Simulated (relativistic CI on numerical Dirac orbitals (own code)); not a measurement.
# Sensitivity of the levels of Lr22+ to α and to the nuclear radius

Calculated at this level of theory: Dirac-Coulomb-Breit CI, orbitals from a KLI potential per configuration, derivatives by finite differences, unscaled Slater integrals, QED left out (own radial code, finite nucleus).

CI space (outside the closed core [Xe] 4f14 5d10): 5f 6s2, 5f3, 5f2 6s, 5f 6s 6p, 6s2 6p, 5f2 6p, 5f 6s 6d, 5f 6p2, 6p3. Double excitations out of closed p, d and f shells are left out; levels of such configurations are missing from the list, as are those of other unlisted configurations, and high levels can miss mixing partners.

With x = (α/α₀)² − 1 an excitation energy changes as ω = ω₀ + qx; K = 2q/ω₀ is the relative enhancement. Terms are leading LS components, so labels can repeat. The field-shift factor is F = δν/δ⟨r²⟩ for the transition from the lowest level.

Lowest level 5f 6s2 2F°_5/2.

```tsv
Level	ω₀ (cm⁻¹)	q (cm⁻¹)	K	F (GHz/fm²)
5f 6s2 2F°_7/2	34125.5	27960	1.64	15.5
5f2 6s 4H_7/2	79973.9	786000	19.7	-3700
5f2 6s 4H_9/2	87839.0	790900	18	-3720
5f2 6s 4F_3/2	93726.5	786300	16.8	-3700
5f2 6s 4F_5/2	99911.4	789700	15.8	-3710
5f2 6s 4H_11/2	113818.7	814800	14.3	-3690
5f2 6s 4H_9/2	118059.6	812300	13.8	-3700
5f2 6s 4F_7/2	119337.1	811200	13.6	-3690
5f2 6s 2H_9/2	127227.4	820500	12.9	-3730
5f2 6s 2F_5/2	130244.0	814600	12.5	-3720
5f2 6s 2G_7/2	130885.8	817600	12.5	-3720
5f2 6s 4H_13/2	133515.1	825700	12.4	-3680
5f2 6s 4P_1/2	134578.2	793200	11.8	-3700
```

At this charge transitions that keep the count of f electrons are usually good to a few per cent. Terms inside the open d or f shell come out 10 to 20 % too wide with unscaled integrals. Levels that differ in their count of f electrons can be misplaced by several ten thousand cm⁻¹, since the correlation energy of f electrons is missing or only estimated; rates across such gaps can be off by orders of magnitude.
